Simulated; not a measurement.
Values are calculated unless marked as measured or tabulated.
Q: All-electron atom: Md LXV in [Kr] 4d1. Level of theory: Dirac Kohn-Sham, BLYP, spin-unpolarised, spherical densities, finite nucleus; open shells fill j = l - 1/2 first; Fermi nuclear charge, rms radius 5.89 fm (estimated from 0.836 A^(1/3) + 0.57 fm) (a radial shooting solver on a logarithmic mesh with Libxc functionals). Some entries of the table are withheld. Estimate them.

orbital  occ.  eigenvalue (Ry)  <1/r> (bohr^-1)  r(max) (bohr)
1s1/2       2        -11003.37            146.4       0.006778
2s1/2       2        -2363.720            37.93        0.04182
2p1/2       2        -2300.254            38.02            (1)
2p3/2       4        -1846.764            25.45            (2)
3s1/2       2        -815.6739            13.83         0.1181
3p1/2       2        -786.9411            13.76         0.1084
3p3/2       4        -676.3994            10.42         0.1278
3d3/2       4        -632.7911            10.29            (3)
3d5/2       6        -611.4290            9.694            (4)
4s1/2       2        -388.6537            6.536         0.2502
4p1/2       2        -375.6518            6.462         0.2440
4p3/2       4        -337.9222            5.295         0.2743
4d3/2       1        -318.6232              (5)         0.2568
4d5/2       0        -311.2096              (6)         0.2645
5s1/2       0        -226.4836            3.723         0.4444
5p1/2       0        -220.1108              (7)         0.4425
5p3/2       0        -203.3823              (8)         0.4846

A: 
(1) 2p1/2 r(max) (bohr): 0.02890
(2) 2p3/2 r(max) (bohr): 0.03906
(3) 3d3/2 r(max) (bohr): 0.09729
(4) 3d5/2 r(max) (bohr): 0.1023
(5) 4d3/2 <1/r> (bohr^-1): 5.173
(6) 4d5/2 <1/r> (bohr^-1): 4.958
(7) 5p1/2 <1/r> (bohr^-1): 3.680
(8) 5p3/2 <1/r> (bohr^-1): 3.143

Run time: the run behind this took 0.1 s of wall time on one thread (processor not recorded).
